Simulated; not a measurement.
`[CH3][AlH][CH2]S` → `[CH2]` (triplet) + `[CH3][AlH][SH]` at 400 K and 1 bar (formal loss of a carbene).

Calculated with an electronic-structure code (gas phase, PBE0-D4/def2-TZVP geometries, no zero-point term in ΔE). CCSD(T)/CBS adds triple-zeta CCSD(T) − MP2 to the extrapolated MP2 energy (def2 sets, frozen cores). This one scheme is used for every species. Triplets are unrestricted, without spin–orbit coupling. Each species was taken in one conformer, which may not be the lowest. Close contacts that the SMILES don't draw, and that count in the energies: S···Al 2.50 Å in `[CH3][AlH][CH2]S`.

| species | CCSD(T)/CBS energy (Eh) | H − E (kJ/mol) | S (J/(mol·K)) |
| --- | --- | --- | --- |
| `[CH3][AlH][CH2]S` | -720.11252 | 240.5 | 381.7 |
| `[CH2]` (triplet) | -39.09499 | 59.0 | 205.7 |
| `[CH3][AlH][SH]` | -680.89694 | 163.7 | 347.3 |

H − E and S are ideal-gas, rigid-rotor, harmonic terms from PBE0-D4/def2-TZVP, for one conformer and one mirror image of each species, with the whole ground term of open shells counted as degenerate. 1 Eh = 2625.50 kJ/mol, R = 8.31446 J/(mol·K).

Problem. By hand: ΔE, ΔH, ΔS and ΔG.

Solution. ΔE = (-39.09499) + (-680.89694) − (-720.11252) = 0.12059 Eh = 316.6 kJ/mol. Δ(H − E) = 59.0 + 163.7 − 240.5 = -17.8, so ΔH = 298.8 kJ/mol. ΔS = 205.7 + 347.3 − 381.7 = 171.3 J/(mol·K). ΔG = 298.8 − 400 × (171.3)/1000 = 230.3 kJ/mol.

Problem. By hand: the equilibrium constant, and the temperature at which ΔG would vanish if ΔH and ΔS stayed fixed.

Solution. log₁₀ K = −ΔG/(RT ln 10) = -30.1. ΔG = 0 at ΔH/ΔS = 1744 K.

The number of gas molecules changes by +1, which sets the sign of ΔS. A doubt of 5 kJ/mol in ΔE shifts log₁₀ K by 0.7 here. Other conformers and mirror images would add mixing entropy, several J/(mol·K) or more a flexible species. Modes under 60 cm⁻¹, often nearly free rotors, make the harmonic entropy too high. A triplet takes part, so the spin changes. These are equilibria of isolated gas molecules and say nothing of rates. Largest T1 diagnostic: 0.011 (customary marks: 0.02 for closed shells, 0.045 for open ones).

Wall-clock times of runs on species here (3 to 11 atoms): PBE0-D4/def2-TZVP relaxation (3 runs), 2.4 to 55 s each; PBE0-D4/def2-TZVP vibrational analysis (3 runs), 1.9 s to 3.6 min each. They ran on 2 threads of AMD EPYC 7R13 or Arm Neoverse V1 (where recorded). Some hosts were shared with other jobs. The program was a development build.
